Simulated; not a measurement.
Species: Lr. Configuration: [Hg] 5f14 6p5.75 7s2 7p1 6f0.25 (fractional occupations, a model configuration).

All-electron calculation, scalar-relativistic Kohn-Sham, exchange-only PBE, spin-unpolarised, spherical densities, point nucleus. Program: a radial shooting solver on a logarithmic mesh with Libxc functionals.

Energy parts (hartree):
| part | energy |
|---|---|
| total | -37542.2915 |
| kinetic | 47050.6978 |
| electron-nucleus | -97714.9343 |
| Hartree | 13697.8173 |
| exchange | -575.8723 |

Orbitals (lengths in bohr, moments of r in powers of bohr; r(max) is where P^2 peaks):
1s: occ. 2; eigenvalue (hartree) -5672.519; <1/r> 154.8; <r^4> 1.031e-07; r(max) 0.006451
2s: occ. 2; eigenvalue (hartree) -1110.006; <1/r> 36.47; <r^4> 0.00001329; r(max) 0.04001
2p: occ. 6; eigenvalue (hartree) -875.7951; <1/r> 27.99; <r^4> 0.00001404; r(max) 0.03566
3s: occ. 2; eigenvalue (hartree) -290.0028; <1/r> 13.22; <r^4> 0.0004691; r(max) 0.1145
3p: occ. 6; eigenvalue (hartree) -226.7056; <1/r> 10.90; <r^4> 0.0006260; r(max) 0.1206
3d: occ. 10; eigenvalue (hartree) -181.9417; <1/r> 9.952; <r^4> 0.0004931; r(max) 0.09921
4s: occ. 2; eigenvalue (hartree) -78.63601; <1/r> 5.788; <r^4> 0.008991; r(max) 0.2538
4p: occ. 6; eigenvalue (hartree) -58.10900; <1/r> 4.888; <r^4> 0.01350; r(max) 0.2777
4d: occ. 10; eigenvalue (hartree) -41.04791; <1/r> 4.401; <r^4> 0.01651; r(max) 0.2802
4f: occ. 14; eigenvalue (hartree) -24.12961; <1/r> 4.059; <r^4> 0.01621; r(max) 0.2385
5s: occ. 2; eigenvalue (hartree) -18.51424; <1/r> 2.695; <r^4> 0.1418; r(max) 0.5132
5p: occ. 6; eigenvalue (hartree) -11.88181; <1/r> 2.260; <r^4> 0.2482; r(max) 0.5789
5d: occ. 10; eigenvalue (hartree) -5.95488; <1/r> 1.903; <r^4> 0.4693; r(max) 0.6430
5f: occ. 14; eigenvalue (hartree) -0.57930; <1/r> 1.348; <r^4> 3.017; r(max) 0.7627
6s: occ. 2; eigenvalue (hartree) -2.76211; <1/r> 1.142; <r^4> 3.361; r(max) 1.068
6p: occ. 5.75; eigenvalue (hartree) -1.23915; <1/r> 0.8623; <r^4> 9.816; r(max) 1.314
6f: occ. 0.25; eigenvalue (hartree) -0.00402; <1/r> 0.02967; <r^4> 2995000; r(max) 27.90
7s: occ. 2; eigenvalue (hartree) -0.27245; <1/r> 0.3866; <r^4> 220.8; r(max) 2.771
7p: occ. 1; eigenvalue (hartree) -0.08810; <1/r> 0.2437; <r^4> 1536; r(max) 4.144

The highest occupied level is 6f at -0.109 eV. Summed over all electrons, <r^2> = 467.1 bohr^2, which gives a Langevin (diamagnetic) susceptibility term of -370 x 10^-6 cm^3/mol.

Cost: the run behind this took 0.41 s (wall time) on one thread (processor not recorded).
